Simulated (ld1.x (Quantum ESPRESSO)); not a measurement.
## PW91 ultrasoft dataset for ruthenium, scalar-relativistic all-electron reference.

The input file (ld1.x (Quantum ESPRESSO) 7.5):

```
&input
   title='Ru', zed=44., rel=1, dft='PW91', iswitch=3,
   config='[Kr] 4d6.5 5s0 5p0',
   nld=3, rlderiv=3.05, eminld=-3.0, emaxld=5.0, deld=0.02
 /
 &inputp
   pseudotype=3, tm=.true., lloc=-1, rcloc=2.05,
   nlcc=.true., new_core_ps=.true.,
   which_augfun='PSQ', rmatch_augfun_nc=.true.,
   file_pseudopw='Ru.UPF', file_wfcaegen='ae.wfc', file_wfcncgen='nc.wfc', file_beta='beta', file_chi='chi', file_wfcusgen='us.wfc'
 /
6
5S  1  0   0.00   0.00  1.75  2.05  0.0
5S  1  0   0.00  -0.15  1.75  2.05  0.0
5P  2  1   0.00   0.00  2.35  2.80  0.0
5P  2  1   0.00  -0.35  2.35  2.80  0.0
4D  3  2   6.50   0.00  2.10  2.35  0.0
4D  3  2   0.00  -0.05  2.10  2.35  0.0
 &test
   configts(1)='4d6.5 5s0 5p0'
 /
```

Command:

```bash
ld1.x < Ru.in > Ru.out
```

The program printed (shortened: banner, matrices, multipoles, cross overlaps and the repeated all-electron block are left out):

```
Program LD1 v.7.5
     --------------------------- All-electron run ----------------------------

     Ru
     scalar relativistic calculation

     atomic number is 44.00
     dft =PW91   lsd =0 sic =0 latt =0  beta=0.20 tr2=1.0E-14
     Exchange-correlation= PW91
                           (   1   4   2   2   0   0   0)
     mesh =1233 r(mesh) = 101.06970 a.u. xmin = -7.00 dx = 0.01250
     1 Ry =  13.60569312 eV, c = 137.03599908

     n l     nl                  e(Ry)          e(Ha)          e(eV)
     1 0     1S 1( 2.00)     -1613.6081      -806.8040    -21954.2564
     2 0     2S 1( 2.00)      -232.8610      -116.4305     -3168.2353
     2 1     2P 1( 6.00)      -208.6774      -104.3387     -2839.2003
     3 0     3S 1( 2.00)       -41.8238       -20.9119      -569.0411
     3 1     3P 1( 6.00)       -33.8760       -16.9380      -460.9063
     4 0     4S 1( 2.00)        -6.6120        -3.3060       -89.9610
     4 1     4P 1( 6.00)        -4.4069        -2.2034       -59.9589
     3 2     3D 1(10.00)       -21.0812       -10.5406      -286.8238
     4 2     4D 1( 6.50)        -1.3362        -0.6681       -18.1800
     5 0     5S 1( 0.00)        -1.0812        -0.5406       -14.7103
     5 1     5P 1( 0.00)        -0.7153        -0.3576        -9.7321

     final scf error:  3.6E-15 reached in  35 iterations

     Etot =   -9061.915153 Ry,   -4530.957576 Ha, -123293.636674 eV

     Ekin =    9370.892453 Ry,    4685.446227 Ha,  127497.487011 eV
     Encl =  -21817.069828 Ry,  -10908.534914 Ha, -296836.356920 eV
     Eh   =    3651.853989 Ry,    1825.926994 Ha,   49686.004703 eV
     Exc  =    -267.591767 Ry,    -133.795884 Ha,   -3640.771467 eV

     normalization and overlap integrals

     s(1S/1S) =  1.000000  <r> =   0.0334  <r2> =    0.0015  r(max) =   0.0216
     s(2S/2S) =  1.000000  <r> =   0.1457  <r2> =    0.0250  r(max) =   0.1229
     s(2P/2P) =  1.000000  <r> =   0.1269  <r2> =    0.0197  r(max) =   0.0981
     s(3S/3S) =  1.000000  <r> =   0.4027  <r2> =    0.1857  r(max) =   0.3600
     s(3P/3P) =  1.000000  <r> =   0.4030  <r2> =    0.1889  r(max) =   0.3555
     s(4S/4S) =  1.000000  <r> =   1.0176  <r2> =    1.1739  r(max) =   0.9193
     s(4P/4P) =  1.000000  <r> =   1.1249  <r2> =    1.4507  r(max) =   0.9785
     s(3D/3D) =  1.000000  <r> =   0.3841  <r2> =    0.1767  r(max) =   0.3022
     s(4D/4D) =  1.000000  <r> =   1.5789  <r2> =    3.0141  r(max) =   1.2102
     s(5S/5S) =  1.000000  <r> =   2.8974  <r2> =    9.4846  r(max) =   2.4988
     s(5P/5P) =  1.000000  <r> =   3.5839  <r2> =   14.4935  r(max) =   3.0904

     ------------------------ End of All-electron run ------------------------

     --------------------- Generating US pseudopotential ---------------------

      Generating local potential from pseudized AE potential:
      Matching radius rcloc =   2.0500

      Local pseudo, rcloc= 2.046 Estimated cut-off energy=     5.66 Ry

      Computing core charge for nlcc:

       r > 1.11 : true rho core
      Core charge pseudized with two Bessel functions
      Integrated core pseudo-charge :  11.56
      Wfc-us  5S rcutus= 2.046  Estimated cut-off energy=    28.43 Ry
      Wfc-us  5S rcutus= 2.046  Estimated cut-off energy=    10.55 Ry
      Wfc-us  5P rcutus= 2.832  Estimated cut-off energy=     9.14 Ry
      Wfc-us  5P rcutus= 2.832  Estimated cut-off energy=     9.65 Ry
      Wfc-us  4D rcutus= 2.377  Estimated cut-off energy=    20.98 Ry
      Wfc-us  4D rcutus= 2.377  Estimated cut-off energy=    36.92 Ry

     Q pseudized with Bessel functions
     Expected ecutrho=      98.7113 due to l1=  2   l2=  2

     ------------------- End of pseudopotential generation -------------------

     Computing logarithmic derivative in   3.03308

       Warning: n=1, l=0 expected 0 nodes, found 1
       Setting wfc to zero for this iteration
       (This warning will only be printed once per wavefunction)

       Zero norm: self consistency problem; state:  2 (l=  0, j=0.0)
     Computing logarithmic derivative in   3.03308
     Computing the partial wave expansion
     R is outside the sphere for l=    0 j= 0.00
     R is outside the sphere for l=    0 j= 0.00
     R is outside the sphere for l=    1 j= 0.00
     R is outside the sphere for l=    1 j= 0.00
     R is outside the sphere for l=    2 j= 0.00
     R is outside the sphere for l=    2 j= 0.00

     ---------------------- Testing the pseudopotential ----------------------

     Ru
     scalar relativistic calculation

     atomic number is 44.00   valence charge is  8.00
     dft =PW91   lsd =0 sic =0 latt =0  beta=0.20 tr2=1.0E-14
     mesh =1233 r(mesh) = 101.06970 xmin = -7.00 dx = 0.01250

     n l     nl             e AE (Ry)        e PS (Ry)    De AE-PS (Ry)
     3 2     4D   1( 6.50)       -1.33621       -1.33621        0.00000
     1 0     5S   1( 0.00)       -1.08119       -1.08119        0.00000
     2 1     5P   1( 0.00)       -0.71530       -0.71530        0.00000

     eps = 3.2E-15  iter =  4

     Etot =   -9061.915153 Ry,   -4530.957576 Ha, -123293.636674 eV
     Etotps =   -50.940952 Ry,     -25.470476 Ha,    -693.086967 eV

     Ekin =      13.245749 Ry,       6.622875 Ha,     180.217602 eV
     Encl =     -68.912644 Ry,     -34.456322 Ha,    -937.604288 eV
     Ehrt =      23.900097 Ry,      11.950048 Ha,     325.177384 eV
     Ecxc =     -28.007428 Ry,     -14.003714 Ha,    -381.060471 eV
     (Ecc =     -19.113863 Ry,      -9.556932 Ha,    -260.057356 eV)
     Epseu=       8.833273 Ry,       4.416637 Ha,     120.182806 eV

     ---------------------- End of pseudopotential test ----------------------
```

The ghost test of this file was not conclusive. Its overlap operator is not positive definite in a basis up to 400 Ry (lowest eigenvalue s -0.06), so the file is unfit for use: the generalised eigenproblem breaks down once the basis is large enough, and its test numbers describe a broken file.

Generation and configuration tests took about 2.1 s on one core of a shared server CPU.

Transferability test of the new file with ld1.x, input:

```
&input
   title='Ru', zed=44., rel=1, dft='PW91', iswitch=2,
   config='[Kr] 4d6.5 5s0 5p0'
 /
 &test
   file_pseudo='Ru.UPF', nconf=8,
   configts(1)='4d6.5 5s0 5p0',
   configts(2)='4d7 5s1 5p0',
   configts(3)='4d7 5s0 5p0',
   configts(4)='4d6 5s0 5p0',
   configts(5)='4d6 5s2 5p0',
   configts(6)='4d8 5s0 5p0',
   configts(7)='4d6 5s1 5p0',
   configts(8)='4d7 5s0 5p1'
 /
```

```bash
ld1.x < Ru.test.in > Ru.test.out
```

Pseudopotential blocks of its output, shortened (energy terms left out; the distinct warnings before each block abridged to one line each):

```
     Warning: n=1, l=0 expected 0 nodes, found 1
     ---------------------- Testing the pseudopotential ----------------------

     n l     nl             e AE (Ry)        e PS (Ry)    De AE-PS (Ry)
     3 2     4D   1( 6.50)       -1.33621       -1.33621        0.00000
     1 0     5S   1( 0.00)       -1.08119       -1.08119        0.00000
     2 1     5P   1( 0.00)       -0.71530       -0.71530        0.00000

     eps = 4.0E-16  iter =  4

     Etot =   -9061.915153 Ry,   -4530.957576 Ha, -123293.636674 eV
     Etotps =   -50.940953 Ry,     -25.470477 Ha,    -693.086976 eV

     ---------------------- End of pseudopotential test ----------------------

          BEWARE! Errors in PS-KS equations
     Warning: n=3, l=2 expected 0 nodes, found 1
     ---------------------- Testing the pseudopotential ----------------------

     n l     nl             e AE (Ry)        e PS (Ry)    De AE-PS (Ry)
     3 2     4D   1( 7.00)       -0.38627       -0.92518        0.53891  !
     1 0     5S   1( 1.00)       -0.31567       -0.31567        0.00000
     2 1     5P   1( 0.00)       -0.07096       -0.07030       -0.00067

     eps = 7.1E-15  iter = 29

     Etot =   -9063.019819 Ry,   -4531.509909 Ha, -123308.666421 eV
     Etotps =   -51.820492 Ry,     -25.910246 Ha,    -705.053706 eV
     dEtot_ae =      -1.104666 Ry
     dEtot_ps =      -0.879538 Ry,   Delta E=      -0.225128 Ry

     ---------------------- End of pseudopotential test ----------------------

          ---------------------- Testing the pseudopotential ----------------------

     n l     nl             e AE (Ry)        e PS (Ry)    De AE-PS (Ry)
     3 2     4D   1( 7.00)       -0.92682       -0.92518       -0.00164
     1 0     5S   1( 0.00)       -0.77691       -0.77691        0.00000
     2 1     5P   1( 0.00)       -0.45731       -0.45683       -0.00048

     eps = 1.3E-15  iter = 15

     Etot =   -9062.479394 Ry,   -4531.239697 Ha, -123301.313566 eV
     Etotps =   -51.504821 Ry,     -25.752410 Ha,    -700.758786 eV
     dEtot_ae =      -0.564241 Ry
     dEtot_ps =      -0.563868 Ry,   Delta E=      -0.000374 Ry

     ---------------------- End of pseudopotential test ----------------------

          ---------------------- Testing the pseudopotential ----------------------

     n l     nl             e AE (Ry)        e PS (Ry)    De AE-PS (Ry)
     3 2     4D   1( 6.00)       -1.77925       -1.78015        0.00090
     1 0     5S   1( 0.00)       -1.40834       -1.40834        0.00000
     2 1     5P   1( 0.00)       -0.99895       -0.99997        0.00102

     eps = 5.3E-16  iter = 12

     Etot =   -9061.137630 Ry,   -4530.568815 Ha, -123283.057939 eV
     Etotps =   -50.163144 Ry,     -25.081572 Ha,    -682.504343 eV
     dEtot_ae =       0.777523 Ry
     dEtot_ps =       0.777809 Ry,   Delta E=      -0.000287 Ry

     ---------------------- End of pseudopotential test ----------------------

          BEWARE! Errors in PS-KS equations
     Warning: n=2, l=1 expected 0 nodes, found 2
     ---------------------- Testing the pseudopotential ----------------------

     n l     nl             e AE (Ry)        e PS (Ry)    De AE-PS (Ry)
     3 2     4D   1( 6.00)       -0.56734       -0.63947        0.07213  !
     1 0     5S   1( 2.00)       -0.38568       -0.38568        0.00000
     2 1     5P   1( 0.00)       -0.10374       -0.10374        0.00000

     eps = 2.6E-16  iter = 32

     Etot =   -9062.895330 Ry,   -4531.447665 Ha, -123306.972667 eV
     Etotps =   -23.722067 Ry,     -11.861034 Ha,    -322.755164 eV
     dEtot_ae =      -0.980177 Ry
     dEtot_ps =      27.218886 Ry,   Delta E=     -28.199064 Ry

     ---------------------- End of pseudopotential test ----------------------
```

The test run then stopped with an error in chargeps: “negative rho”.
